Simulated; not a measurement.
## Nudged elastic band run: AlClH$_{4}$O$_{2}$

input.yaml

```yaml
crystal:
  periodic: [false, false, false]
  atoms:
    - { symbol: Al, position_ang: [-0.441914, 0.036014, 0.735535] }
    - { symbol: H, position_ang: [-0.51576, -1.10984, 1.823506] }
    - { symbol: O, position_ang: [1.388687, 0.208873, -0.004754] }
    - { symbol: H, position_ang: [1.158506, 0.09676, -0.948852] }
    - { symbol: O, position_ang: [-0.940211, -0.232193, -0.906907] }
    - { symbol: H, position_ang: [-1.803942, -0.579338, -1.142928] }
    - { symbol: Cl, position_ang: [-0.608129, 2.043814, 1.485505] }
    - { symbol: H, position_ang: [1.712762, 1.117708, 0.110495] }
basis:
  gaussian: { orbitals: "6-31G*" }
hamiltonian:
  xc: pbe0
neb:
  order_check: false
  images: 7
  f_tol: 0.03
  max_iterations: 53
  final_atoms:
    - { symbol: Al, position_ang: [-0.22962784, 0.84968862, -0.04970574] }
    - { symbol: H, position_ang: [0.13788931, -0.97875775, 1.71938238] }
    - { symbol: O, position_ang: [1.27576981, 0.8924819, -0.83985625] }
    - { symbol: H, position_ang: [1.52132831, 0.27094112, -1.53029535] }
    - { symbol: O, position_ang: [-1.49451794, -0.24561247, -0.35856436] }
    - { symbol: H, position_ang: [-1.43718778, -0.93296504, -1.02770379] }
    - { symbol: Cl, position_ang: [-0.60053537, 2.36109174, 1.33952096] }
    - { symbol: H, position_ang: [0.77688049, -0.63507013, 1.89882215] }
  initial_path:
    images:
      - { positions_ang: [[-0.441914, 0.036014, 0.735535], [-0.51576, -1.10984, 1.823506], [1.388687, 0.208873, -0.004754], [1.158506, 0.09676, -0.948852], [-0.940211, -0.232193, -0.906907], [-1.803942, -0.579338, -1.142928], [-0.608129, 2.043814, 1.485505], [1.712762, 1.117708, 0.110495]] }
      - { positions_ang: [[-0.3259138, 0.03935717, 0.53951867], [-0.36524397, -0.94958236, 1.81480679], [1.42110429, 0.28350739, -0.22778804], [1.35387985, -0.00613417, -1.03778224], [-1.08866551, -0.1555725, -0.90827081], [-1.83197791, -0.64952841, -1.09364515], [-0.49764081, 2.06598405, 1.45787601], [1.28445686, 0.95376684, 0.60688476]] }
      - { positions_ang: [[-0.20991359, 0.04270034, 0.34350234], [-0.21472793, -0.78932473, 1.80610758], [1.45352157, 0.35814179, -0.45082208], [1.54925371, -0.10902834, -1.12671247], [-1.23712002, -0.078952, -0.90963462], [-1.86001382, -0.71971882, -1.0443623], [-0.38715263, 2.08815409, 1.43024703], [0.85615172, 0.78982567, 1.10327452]] }
      - { positions_ang: [[-0.09391339, 0.0460435, 0.14748601], [-0.0642119, -0.62906709, 1.79740837], [1.48593886, 0.43277618, -0.67385612], [1.74462756, -0.21192251, -1.21564271], [-1.38557453, -0.0023315, -0.91099843], [-1.88804973, -0.78990923, -0.99507945], [-0.27666444, 2.11032414, 1.40261804], [0.42784658, 0.62588451, 1.59966429]] }
      - { positions_ang: [[0.02208681, 0.04938667, -0.04853032], [0.08630413, -0.46880945, 1.78870916], [1.51835615, 0.50741057, -0.89689016], [1.94000141, -0.31481668, -1.30457295], [-1.53402904, 0.074289, -0.91236224], [-1.91608564, -0.86009964, -0.9457966], [-0.16617626, 2.13249418, 1.37498905], [-0.00045856, 0.46194334, 2.09605405]] }
      - { positions_ang: [[-0.04084185, 0.24946216, -0.04882417], [0.09920043, -0.59629653, 1.77137747], [1.45770956, 0.6036784, -0.88263168], [1.83533314, -0.16837723, -1.36100355], [-1.52415126, -0.00568637, -0.77391277], [-1.79636118, -0.87831599, -0.9662734], [-0.27476604, 2.18964357, 1.36612203], [0.1938762, 0.18768997, 2.04674607]] }
      - { positions_ang: [[-0.10377052, 0.44953764, -0.04911803], [0.11209672, -0.7237836, 1.75404577], [1.39706298, 0.69994623, -0.86837321], [1.73066486, -0.02193778, -1.41743415], [-1.51427349, -0.08566173, -0.6354633], [-1.67663671, -0.89653234, -0.9867502], [-0.38335582, 2.24679296, 1.357255], [0.38821096, -0.08656339, 1.9974381]] }
      - { positions_ang: [[-0.16669918, 0.64961313, -0.04941188], [0.12499301, -0.85127067, 1.73671408], [1.3364164, 0.79621407, -0.85411473], [1.62599659, 0.12450167, -1.47386475], [-1.50439571, -0.1656371, -0.49701383], [-1.55691224, -0.91474869, -1.007227], [-0.49194559, 2.30394235, 1.34838798], [0.58254573, -0.36081676, 1.94813012]] }
      - { positions_ang: [[-0.22962784, 0.84968862, -0.04970574], [0.13788931, -0.97875775, 1.71938238], [1.27576981, 0.8924819, -0.83985625], [1.52132831, 0.27094112, -1.53029535], [-1.49451794, -0.24561247, -0.35856436], [-1.43718778, -0.93296504, -1.02770379], [-0.60053537, 2.36109174, 1.33952096], [0.77688049, -0.63507013, 1.89882215]] }
```

Command:

```bash
$ dft run input.yaml --threads 1 --pin off --max-ram 2048MiB --backend cpu --events-out ev --progress --plain --runs-dir out
```

Output, in part (warnings, iteration lines):

```
NEB end point (image 0): max|allowed force component| = 1.054e-2 eV/Å (the criterion of neb.relax_end_points is 1.000e-2)
NEB end point (image 8): max|allowed force component| = 1.862e-2 eV/Å (the criterion of neb.relax_end_points is 1.000e-2)
NEB iter   1: max|band force component| = 1.165e1 eV/Å  barrier→ = 5.5215 eV  barrier← = 5.3552 eV  Δτ_max = 0.2000 Å  (232 SCF iters)
NEB iter   2: max|band force component| = 2.450e0 eV/Å  barrier→ = 3.0511 eV  barrier← = 2.8848 eV  Δτ_max = 0.2000 Å  (204 SCF iters)
NEB iter   3: max|band force component| = 1.925e0 eV/Å  barrier→ = 2.3141 eV  barrier← = 2.1478 eV  Δτ_max = 0.1993 Å  (203 SCF iters)
NEB iter   4: max|band force component| = 1.298e0 eV/Å  barrier→ = 2.1056 eV  barrier← = 1.9393 eV  Δτ_max = 0.2000 Å  (194 SCF iters)
NEB iter   5: max|band force component| = 9.564e-1 eV/Å  barrier→ = 2.2038 eV  barrier← = 2.0375 eV  Δτ_max = 0.1997 Å  (194 SCF iters)
NEB iter   6: max|band force component| = 3.076e0 eV/Å  barrier→ = 2.1869 eV  barrier← = 2.0206 eV  Δτ_max = 0.0998 Å  (194 SCF iters)
NEB iter   7: max|band force component| = 7.965e-1 eV/Å  barrier→ = 1.9659 eV  barrier← = 1.7996 eV  Δτ_max = 0.1997 Å  (195 SCF iters)
NEB iter   8: max|band force component| = 8.605e-1 eV/Å  barrier→ = 1.8473 eV  barrier← = 1.6810 eV  Δτ_max = 0.1013 Å  (193 SCF iters)
NEB iter   9: max|band force component| = 8.557e-1 eV/Å  barrier→ = 1.7754 eV  barrier← = 1.6091 eV  Δτ_max = 0.1012 Å  (196 SCF iters)
NEB iter  10: max|band force component| = 8.399e-1 eV/Å  barrier→ = 1.7221 eV  barrier← = 1.5558 eV  Δτ_max = 0.1971 Å  (195 SCF iters)
NEB iter  11: max|band force component| = 1.044e0 eV/Å  barrier→ = 1.6442 eV  barrier← = 1.4779 eV  Δτ_max = 0.1983 Å  (201 SCF iters)
NEB iter  12: max|band force component| = 1.073e0 eV/Å  barrier→ = 1.5816 eV  barrier← = 1.4153 eV  Δτ_max = 0.2000 Å  (195 SCF iters)
NEB iter  13: max|band force component| = 3.373e0 eV/Å  barrier→ = 1.6569 eV  barrier← = 1.4906 eV  Δτ_max = 0.1008 Å  (205 SCF iters)
NEB iter  14: max|band force component| = 9.107e-1 eV/Å  barrier→ = 1.5429 eV  barrier← = 1.3766 eV  Δτ_max = 0.2000 Å  (196 SCF iters)
NEB iter  15: max|band force component| = 9.556e-1 eV/Å  barrier→ = 1.5124 eV  barrier← = 1.3461 eV  Δτ_max = 0.2000 Å  (193 SCF iters)
NEB iter  16: max|band force component| = 9.328e-1 eV/Å  barrier→ = 1.5455 eV  barrier← = 1.3792 eV  Δτ_max = 0.2000 Å  (192 SCF iters)
NEB iter  17: max|band force component| = 1.020e0 eV/Å  barrier→ = 1.6039 eV  barrier← = 1.4376 eV  Δτ_max = 0.1006 Å  (195 SCF iters)
NEB iter  18: max|band force component| = 8.436e-1 eV/Å  barrier→ = 1.6001 eV  barrier← = 1.4338 eV  Δτ_max = 0.1006 Å  (197 SCF iters)
NEB iter  19: max|band force component| = 7.802e-1 eV/Å  barrier→ = 1.5911 eV  barrier← = 1.4248 eV  Δτ_max = 0.1006 Å  (195 SCF iters)
NEB iter  20: max|band force component| = 7.484e-1 eV/Å  barrier→ = 1.5877 eV  barrier← = 1.4214 eV  Δτ_max = 0.1005 Å  (192 SCF iters)
NEB iter  21: max|band force component| = 4.769e-1 eV/Å  barrier→ = 1.5884 eV  barrier← = 1.4221 eV  CI = image 4  Δτ_max = 0.0990 Å  (198 SCF iters)
NEB iter  22: max|band force component| = 2.763e-1 eV/Å  barrier→ = 1.5798 eV  barrier← = 1.4135 eV  CI = image 4  Δτ_max = 0.1004 Å  (191 SCF iters)
NEB iter  23: max|band force component| = 3.729e-1 eV/Å  barrier→ = 1.5777 eV  barrier← = 1.4114 eV  CI = image 4  Δτ_max = 0.0500 Å  (199 SCF iters)
NEB iter  24: max|band force component| = 2.726e-1 eV/Å  barrier→ = 1.5773 eV  barrier← = 1.4110 eV  CI = image 4  Δτ_max = 0.0999 Å  (187 SCF iters)
NEB iter  25: max|band force component| = 2.748e-1 eV/Å  barrier→ = 1.5749 eV  barrier← = 1.4086 eV  CI = image 4  Δτ_max = 0.0997 Å  (198 SCF iters)
NEB iter  26: max|band force component| = 2.602e-1 eV/Å  barrier→ = 1.5713 eV  barrier← = 1.4050 eV  CI = image 4  Δτ_max = 0.1992 Å  (193 SCF iters)
NEB iter  27: max|band force component| = 2.047e0 eV/Å  barrier→ = 1.5979 eV  barrier← = 1.4316 eV  CI = image 2  Δτ_max = 0.1010 Å  (195 SCF iters)
NEB iter  28: max|band force component| = 6.976e-1 eV/Å  barrier→ = 1.5864 eV  barrier← = 1.4201 eV  CI = image 2  Δτ_max = 0.1957 Å  (197 SCF iters)
NEB iter  29: max|band force component| = 7.025e-1 eV/Å  barrier→ = 1.5709 eV  barrier← = 1.4046 eV  CI = image 2  Δτ_max = 0.2000 Å  (196 SCF iters)
NEB iter  30: max|band force component| = 2.161e0 eV/Å  barrier→ = 1.5541 eV  barrier← = 1.3878 eV  CI = image 4  Δτ_max = 0.1010 Å  (194 SCF iters)
NEB iter  31: max|band force component| = 1.712e0 eV/Å  barrier→ = 1.5542 eV  barrier← = 1.3879 eV  CI = image 4  Δτ_max = 0.1007 Å  (197 SCF iters)
NEB iter  32: max|band force component| = 7.745e-1 eV/Å  barrier→ = 1.5547 eV  barrier← = 1.3884 eV  CI = image 4  Δτ_max = 0.2000 Å  (191 SCF iters)
NEB iter  33: max|band force component| = 4.528e-1 eV/Å  barrier→ = 1.5544 eV  barrier← = 1.3881 eV  CI = image 4  Δτ_max = 0.2000 Å  (197 SCF iters)
NEB iter  34: max|band force component| = 1.370e0 eV/Å  barrier→ = 1.6185 eV  barrier← = 1.4522 eV  CI = image 2  Δτ_max = 0.1001 Å  (195 SCF iters)
NEB iter  35: max|band force component| = 1.340e0 eV/Å  barrier→ = 1.5973 eV  barrier← = 1.4310 eV  CI = image 2  Δτ_max = 0.1998 Å  (196 SCF iters)
NEB iter  36: max|band force component| = 5.498e-1 eV/Å  barrier→ = 1.7441 eV  barrier← = 1.5778 eV  CI = image 4  Δτ_max = 0.1952 Å  (192 SCF iters)
NEB iter  37: max|band force component| = 4.237e-1 eV/Å  barrier→ = 1.7059 eV  barrier← = 1.5396 eV  CI = image 4  Δτ_max = 0.1912 Å  (199 SCF iters)
NEB iter  38: max|band force component| = 4.545e-1 eV/Å  barrier→ = 1.6923 eV  barrier← = 1.5260 eV  CI = image 4  Δτ_max = 0.0997 Å  (196 SCF iters)
NEB iter  39: max|band force component| = 4.778e-1 eV/Å  barrier→ = 1.7029 eV  barrier← = 1.5366 eV  CI = image 4  Δτ_max = 0.1014 Å  (198 SCF iters)
NEB iter  40: max|band force component| = 5.430e-1 eV/Å  barrier→ = 1.7305 eV  barrier← = 1.5642 eV  CI = image 4  Δτ_max = 0.1983 Å  (195 SCF iters)
NEB iter  41: max|band force component| = 6.673e-1 eV/Å  barrier→ = 1.8058 eV  barrier← = 1.6395 eV  CI = image 4  Δτ_max = 0.2000 Å  (194 SCF iters)
NEB iter  42: max|band force component| = 9.638e-1 eV/Å  barrier→ = 2.1185 eV  barrier← = 1.9522 eV  CI = image 4  Δτ_max = 0.1974 Å  (187 SCF iters)
NEB iter  43: max|band force component| = 1.075e0 eV/Å  barrier→ = 2.1074 eV  barrier← = 1.9411 eV  CI = image 4  Δτ_max = 0.2000 Å  (195 SCF iters)
NEB iter  44: max|band force component| = 1.357e0 eV/Å  barrier→ = 2.2757 eV  barrier← = 2.1094 eV  CI = image 4  Δτ_max = 0.1006 Å  (197 SCF iters)
NEB iter  45: max|band force component| = 1.340e0 eV/Å  barrier→ = 2.2945 eV  barrier← = 2.1282 eV  CI = image 4  Δτ_max = 0.1987 Å  (197 SCF iters)
NEB iter  46: max|band force component| = 1.591e0 eV/Å  barrier→ = 2.3418 eV  barrier← = 2.1755 eV  CI = image 4  Δτ_max = 0.1973 Å  (198 SCF iters)
NEB iter  47: max|band force component| = 1.658e0 eV/Å  barrier→ = 2.3208 eV  barrier← = 2.1545 eV  CI = image 4  Δτ_max = 0.1974 Å  (196 SCF iters)
NEB iter  48: max|band force component| = 1.619e0 eV/Å  barrier→ = 2.2734 eV  barrier← = 2.1071 eV  CI = image 4  Δτ_max = 0.1973 Å  (198 SCF iters)
NEB iter  49: max|band force component| = 1.618e0 eV/Å  barrier→ = 2.2027 eV  barrier← = 2.0364 eV  CI = image 4  Δτ_max = 0.1940 Å  (196 SCF iters)
NEB iter  50: max|band force component| = 1.425e0 eV/Å  barrier→ = 2.1052 eV  barrier← = 1.9389 eV  CI = image 4  Δτ_max = 0.1955 Å  (185 SCF iters)
NEB iter  51: max|band force component| = 1.446e0 eV/Å  barrier→ = 2.0250 eV  barrier← = 1.8587 eV  CI = image 4  Δτ_max = 0.2000 Å  (185 SCF iters)
NEB iter  52: max|band force component| = 1.346e0 eV/Å  barrier→ = 2.0321 eV  barrier← = 1.8658 eV  CI = image 4  Δτ_max = 0.2000 Å  (184 SCF iters)
NEB iter  53: max|band force component| = 2.077e0 eV/Å  barrier→ = 2.2382 eV  barrier← = 2.0719 eV  CI = image 4  Δτ_max = 0.0999 Å  (197 SCF iters)
Error: NEB band did not converge after 53 iterations: max|band force component| = 2.08e0 eV/Å (threshold 3.0e-2); raise `neb.max_iterations` in a new run, which can start from the last band evaluated (`neb.initial_path`, with `crystal.atoms` and `neb.final_atoms` set to its first and last images), …
```

It did not converge within its limit. The band didn't meet its force threshold, so its energies are provisional: the largest band force was still 2.08 eV/Å, and over the last iterations the top moved between 2.03 and 2.24 eV. Neighbouring images lie up to 2.6 Å apart, so the band is torn or far too coarse. Inner images lie below an end point, which means an intermediate or an end that isn't the lowest structure nearby. The orbitals stay closed-shell, which can raise the energy where a bond breaks towards radicals; this wasn't checked here.

Final band (atoms are numbered from 1 in the order of the input):

| image | path coordinate (Å) | energy (eV) | Al1–H2 (Å) | O3–H8 (Å) | H2–H8 (Å) |
| --- | --- | --- | --- | --- | --- |
| 0 | 0.00 | 0.00 | 1.58 | 0.97 | 3.59 |
| 1 | 1.59 | 1.28 | 1.58 | 1.79 | 3.24 |
| 2 | 3.18 | 1.46 | 1.59 | 3.56 | 3.35 |
| 3 | 4.77 | 1.61 | 1.59 | 4.24 | 3.15 |
| 4 | 6.37 | 2.24 | 1.56 | 3.86 | 3.36 |
| 5 | 8.92 | 0.24 | 2.10 | 3.03 | 0.77 |
| 6 | 11.47 | 0.09 | 3.33 | 4.23 | 0.75 |
| 7 | 14.02 | 0.17 | 3.48 | 3.34 | 0.74 |
| 8 | 16.57 | 0.17 | 2.57 | 3.18 | 0.75 |

Time of the run: 20 min on 1 thread of Arm Neoverse V1 (shared host), peak memory 0.18 GiB.
